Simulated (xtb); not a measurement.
Method: GFN2-xTB run with xtb.

```
xtb start.xyz --ohess tight --gfn 2 --chrg 0 --uhf 0 --iterations 400

# start.xyz
6

C     -0.682029     0.012768     0.000411
B      0.670093    -0.007648     0.828195
O      1.868117     0.079565    -0.020465
B      0.672103    -0.333281    -0.773887
H     -1.423540    -0.781871     0.135712
H     -1.104743     1.030466    -0.169968
```

Output:

```
[...]
          :  Broyden damping             0.4000000          :
          :  net charge                          0          :
          :  unpaired electrons                  0          :
          ...................................................

 iter      E             dE          RMSdq      gap      omega  full diag
   1     -9.6947416 -0.969474E+01  0.224E-04    2.25       0.0  T
   2     -9.6947416  0.106354E-08  0.407E-04    2.25     100.2  T
   3     -9.6947416 -0.114610E-08  0.150E-04    2.25     272.0  T

   *** convergence criteria satisfied after 3 iterations ***

         #    Occupation            Energy/Eh            Energy/eV
      -------------------------------------------------------------
         1        2.0000           -0.6745007             -18.3541
       ...           ...                  ...                  ...
         3        2.0000           -0.5406481             -14.7118
         4        2.0000           -0.5229594             -14.2305
         5        2.0000           -0.5083943             -13.8341
         6        2.0000           -0.4638485             -12.6220
         7        2.0000           -0.4244167             -11.5490
         8        2.0000           -0.4231894             -11.5156
         9        2.0000           -0.3168144              -8.6210 (HOMO)
        10                         -0.2339870              -6.3671 (LUMO)
        11                         -0.2089831              -5.6867
        12                         -0.1850292              -5.0349
        13                          0.1723249               4.6892
        14                          0.2151427               5.8543
       ...                                ...                  ...
        18                          0.6051387              16.4667
      -------------------------------------------------------------
                  HL-Gap            0.0828274 Eh            2.2538 eV
             Fermi-level           -0.2754007 Eh           -7.4940 eV


         :::::::::::::::::::::::::::::::::::::::::::::::::::::
         ::                     SUMMARY                     ::
         :::::::::::::::::::::::::::::::::::::::::::::::::::::
         :: total energy              -9.601323409738 Eh    ::
         :: gradient norm              0.000692802806 Eh/a0 ::
         :: HOMO-LUMO gap              2.253847366810 eV    ::
         ::.................................................::
         :: SCC energy                -9.694741544781 Eh    ::
         :: -> isotropic ES            0.036749779616 Eh    ::
         :: -> anisotropic ES          0.000053061491 Eh    ::
         :: -> anisotropic XC         -0.003105349051 Eh    ::
         :: -> dispersion             -0.001895938046 Eh    ::
         :: repulsion energy           0.093418135043 Eh    ::
         :: add. restraining           0.000000000000 Eh    ::
         :: total charge               0.000000000000 e     ::
         :::::::::::::::::::::::::::::::::::::::::::::::::::::

           -------------------------------------------------
          |                Numerical Hessian                |
           -------------------------------------------------
step length          :   0.00500
SCC accuracy         :   0.30000
Hessian scale factor :   1.00000
frozen atoms in %    :   0.00000    0
RMS gradient         :   0.00069
estimated CPU  time      0.00 min
estimated wall time      0.00 min

writing file <hessian>.

 projected vibrational frequencies (cm⁻¹)
eigval :       -0.00    -0.00    -0.00     0.00     0.00     0.00
eigval :      313.41   646.37   745.61   757.09   859.48   868.55
eigval :     1040.48  1102.81  1327.62  1430.14  3028.85  3037.68
           -------------------------------------------------
          |                Property Printout                |
           -------------------------------------------------

    * Orbital Energies and Occupations

         #    Occupation            Energy/Eh            Energy/eV
      -------------------------------------------------------------
         1        2.0000           -0.6745004             -18.3541
         2        2.0000           -0.5799730             -15.7819
         3        2.0000           -0.5406478             -14.7118
         4        2.0000           -0.5229592             -14.2304
         5        2.0000           -0.5083940             -13.8341
         6        2.0000           -0.4638484             -12.6220
         7        2.0000           -0.4244165             -11.5490
         8        2.0000           -0.4231892             -11.5156
         9        2.0000           -0.3168141              -8.6210 (HOMO)
        10                         -0.2339868              -6.3671 (LUMO)
        11                         -0.2089828              -5.6867
        12                         -0.1850290              -5.0349
        13                          0.1723250               4.6892
        14                          0.2151429               5.8543
        15                          0.2554889               6.9522
        16                          0.2755971               7.4994
        17                          0.4400171              11.9735
        18                          0.6051390              16.4667
      -------------------------------------------------------------
                  HL-Gap            0.0828274 Eh            2.2538 eV
             Fermi-level           -0.2754004 Eh           -7.4940 eV

     #   Z          covCN         q      C6AA      α(0)
     1   6 C        3.652    -0.207    24.954     7.174
     2   5 B        2.610     0.248    18.150     7.219
     3   8 O        1.577    -0.364    20.205     6.066
     4   5 B        2.610     0.248    18.145     7.218
     5   1 H        0.925     0.037     2.489     2.467
     6   1 H        0.925     0.037     2.488     2.467

 Mol. C6AA /au·bohr⁶  :        443.671520
 Mol. C8AA /au·bohr⁸  :      12382.539488
 Mol. α(0) /au        :         32.609691

Wiberg/Mayer (AO) data.
largest (>0.10) Wiberg bond orders for each atom

 ---------------------------------------------------------------------------
     #   Z sym  total        # sym  WBO       # sym  WBO       # sym  WBO
 ---------------------------------------------------------------------------
     1   6 C    3.977 --     4 B    1.017     2 B    1.016     6 H    0.961
                             5 H    0.961
     2   5 B    2.867 --     3 O    1.160     1 C    1.016     4 B    0.670
     3   8 O    2.376 --     4 B    1.161     2 B    1.160
     4   5 B    2.868 --     3 O    1.161     1 C    1.017     2 B    0.670
     5   1 H    0.999 --     1 C    0.961
     6   1 H    0.999 --     1 C    0.961
 ---------------------------------------------------------------------------

Topologies differ in total number of bonds
Writing topology from bond orders to xtbtopo.mol

molecular dipole:
                 x           y           z       tot (Debye)
 q only:       -0.466       0.035      -0.005
   full:       -0.492       0.036      -0.006       1.254
molecular quadrupole (traceless):
                xx          xy          yy          xz          yz          zz
 q only:       -3.608       0.340       0.983      -0.048       0.313       2.625
  q+dip:       -0.750       0.261       2.637      -0.060      -0.864      -1.886
   full:       -2.441       0.521       4.353      -0.102      -1.198      -1.912

           -------------------------------------------------
          |                Geometry Summary                 |
           -------------------------------------------------

      molecular mass/u    :       51.6480784
   center of mass at/Å    :        0.6286987      -0.0464748       0.0063055
  moments of inertia/u·Å² :        0.1816221E+02   0.4614642E+02   0.6117160E+02
rotational constants/cm⁻¹ :        0.9281705E+00   0.3653075E+00   0.2755794E+00

 * 6 selected distances

     #   Z          #   Z                                           value/Å
     1   6 C        2   5 B                                       1.5695369 (max)
     2   5 B        3   8 O                                       1.3496795
     1   6 C        4   5 B                                       1.5690472
     3   8 O        4   5 B                                       1.3494244
     1   6 C        5   1 H                                       1.0856013
     1   6 C        6   1 H                                       1.0851709 (min)

 * 3 distinct bonds (by element types)

   Z      Z             #   av. dist./Å        max./Å        min./Å
   1 H    6 C           2     1.0853861     1.0856013     1.0851709
   5 B    6 C           2     1.5692920     1.5695369     1.5690472
   5 B    8 O           2     1.3495519     1.3496795     1.3494244

           -------------------------------------------------
          |               Frequency Printout                |
Molecule has the following symmetry elements: (C2) 2*(sigma)
It seems to be the C2v point group
           -------------------------------------------------
 projected vibrational frequencies (cm⁻¹)
eigval :       -0.00    -0.00    -0.00     0.00     0.00     0.00
eigval :      313.41   646.37   745.61   757.09   859.48   868.55
eigval :     1040.48  1102.81  1327.62  1430.14  3028.85  3037.68
 reduced masses (amu)
   1: 10.99   2: 12.00   3: 11.87   4: 12.52   5: 12.66   6: 10.09   7:  8.01   8: 10.89
   9:  6.92  10: 12.22  11:  1.86  12: 12.08  13:  3.71  14: 10.23  15: 12.90  16:  2.45
  17:  1.99  18:  1.57
 IR intensities (km·mol⁻¹)
   1:  0.76   2:  0.00   3:  0.33   4:  0.43   5:  0.32   6:  0.72   7: 11.26   8:564.72
   9:104.78  10:  3.36  11:  0.01  12:119.35  13: 16.10  14: 20.25  15:136.82  16:  7.36
  17: 18.91  18: 22.42
 Raman intensities (Ä⁴*amu⁻¹)
   1:  0.00   2:  0.00   3:  0.00   4:  0.00   5:  0.00   6:  0.00   7:  0.00   8:  0.00
   9:  0.00  10:  0.00  11:  0.00  12:  0.00  13:  0.00  14:  0.00  15:  0.00  16:  0.00
  17:  0.00  18:  0.00
 output can be read by thermo (or use thermo option).
 writing <g98.out> molden fake output.
 recommended (thermochemical) frequency scaling factor: 1.0
           -------------------------------------------------
          |             Thermodynamic Functions             |
           -------------------------------------------------

c2v symmetry found (for desy threshold:  0.10E+00) used in thermo

          ...................................................
          :                      SETUP                      :
          :.................................................:
          :  # frequencies                          12      :
          :  # imaginary freq.                       0      :
          :  linear?                             false      :
          :  only rotor calc.                    false      :
          :  symmetry                              c2v      :
          :  rotational number                       2      :
          :  scaling factor                  1.0000000      :
          :  rotor cutoff                   50.0000000 cm⁻¹ :
          :  imag. cutoff                  -20.0000000 cm⁻¹ :
          :.................................................:

    mode    ω/cm⁻¹     T·S(HO)/kcal·mol⁻¹    T·S(FR)/kcal·mol⁻¹   T·S(vib)
   ------------------------------------------------------------------------
   ------------------------------------------------------------------------

   temp. (K)  partition function   enthalpy   heat capacity  entropy
                                   cal/mol     cal/K/mol   cal/K/mol   J/K/mol
 298.15  VIB   1.48                  579.548      5.997      2.726
         ROT  0.865E+04              888.752      2.981     20.996
         INT  0.128E+05             1468.300      8.978     23.722
         TR   0.359E+27             1481.254      4.968     37.731
         TOT                        2949.5544    13.9462    61.4532   257.1201

       T/K    H(0)-H(T)+PV         H(T)/Eh          T*S/Eh         G(T)/Eh
   ------------------------------------------------------------------------
    298.15    0.470041E-02    0.392331E-01    0.291984E-01    0.100347E-01
   ------------------------------------------------------------------------

         :::::::::::::::::::::::::::::::::::::::::::::::::::::
         ::                  THERMODYNAMIC                  ::
         :::::::::::::::::::::::::::::::::::::::::::::::::::::
         :: total free energy          -9.591288681347 Eh   ::
         ::.................................................::
         :: total energy               -9.601323409814 Eh   ::
         :: zero point energy           0.034532699113 Eh   ::
         :: G(RRHO) w/o ZPVE           -0.024497970646 Eh   ::
         :: G(RRHO) contrib.            0.010034728467 Eh   ::
         :::::::::::::::::::::::::::::::::::::::::::::::::::::

optimized geometry written to: xtbopt.xyz

           -------------------------------------------------
          | TOTAL ENERGY               -9.601323409814 Eh   |
          | TOTAL ENTHALPY             -9.562090296615 Eh   |
          | TOTAL FREE ENERGY          -9.591288681347 Eh   |
          | GRADIENT NORM               0.000692480895 Eh/α |
          | HOMO-LUMO GAP               2.253847054590 eV   |
           -------------------------------------------------

------------------------------------------------------------------------
```

Cost: roughly 0.11 core-seconds.
